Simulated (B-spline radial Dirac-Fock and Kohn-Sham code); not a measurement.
X-ray scattering factor of Rn⁶⁸⁺

System: radon as Rn⁶⁸⁺ in the configuration [Ne] 3s2 3p6.

The run's input, task.json:

```json
{"items": [{
  "Z": 86,
  "q": 68,
  "cfg": [[1, 0, 2], [2, 0, 2], [2, 1, 6], [3, 0, 2], [3, 1, 6]],
  "A": 222,
  "rrms": 5.6915,
  "do": ["scatter"],
  "s": [0.0, 0.05, 0.1, 0.15, 0.2, 0.25, 0.3, 0.35, 0.4, 0.45, 0.5, 0.6, 0.7, 0.8, 0.9, 1.0, 1.1, 1.2, 1.4, 1.6, 1.8, 2.0, 2.5, 3.0, 3.5, 4.0, 5.0, 6.0],
  "pz": [0, 0.1, 0.2, 0.3, 0.4, 0.5, 0.6, 0.8, 1.0, 1.2, 1.4, 1.6, 1.8, 2.0, 2.5, 3.0, 4.0, 5.0, 7.0, 10.0, 15.0, 20.0, 30.0, 40.0, 60.0, 100.0],
  "hv_scatter": [1000, 2000, 8047.8, 17479.3, 30000, 100000, 200000, 500000]
}]}
```

Launch: `python xray_run.py task.json out`

Model: relativistic Hartree-Fock (Dirac-Fock) wave functions, averaged over the configuration. Program: a radial atomic solver. f₀ is the Fourier transform of the spherical electron density, S the Waller-Hartree incoherent function, and s = sin θ/λ. The electron scattering factor follows from the Mott-Bethe formula f_e = 0.023934 Å⁻¹·(Z − f₀)/s².

| s (Å⁻¹) | f₀ | S | f_e (Å) |
| --- | --- | --- | --- |
| 0 | 18.000 | 0.000 | – |
| 0.05 | 17.995 | 0.005 | 651.049 |
| 0.1 | 17.982 | 0.021 | 162.795 |
| 0.15 | 17.959 | 0.046 | 72.378 |
| 0.2 | 17.927 | 0.082 | 40.732 |
| 0.25 | 17.886 | 0.128 | 26.084 |
| 0.3 | 17.836 | 0.183 | 18.127 |
| 0.35 | 17.777 | 0.248 | 13.329 |
| 0.4 | 17.709 | 0.323 | 10.215 |
| 0.45 | 17.634 | 0.406 | 8.080 |
| 0.5 | 17.549 | 0.498 | 6.553 |
| 0.6 | 17.357 | 0.707 | 4.564 |
| 0.7 | 17.133 | 0.947 | 3.364 |
| 0.8 | 16.882 | 1.213 | 2.585 |
| 0.9 | 16.603 | 1.503 | 2.051 |
| 1 | 16.301 | 1.812 | 1.668 |
| 1.1 | 15.978 | 2.137 | 1.385 |
| 1.2 | 15.636 | 2.475 | 1.170 |
| 1.4 | 14.908 | 3.174 | 0.868 |
| 1.6 | 14.138 | 3.885 | 0.672 |
| 1.8 | 13.350 | 4.589 | 0.537 |
| 2 | 12.562 | 5.272 | 0.439 |
| 2.5 | 10.701 | 6.835 | 0.288 |
| 3 | 9.127 | 8.164 | 0.204 |
| 3.5 | 7.904 | 9.275 | 0.153 |
| 4 | 7.001 | 10.196 | 0.118 |
| 5 | 5.841 | 11.612 | 0.077 |
| 6 | 5.055 | 12.683 | 0.054 |

f₀ starts at the number of electrons, 18, and has fallen to half at s ≈ 3.05 Å⁻¹. The sum of ⟨r²⟩ over the electrons is 0.2496 bohr². For an ion f_e diverges as s goes to zero, because of the net charge.

Values without a named source are computed, but for edge energies of neutral atoms, which are taken from tables.
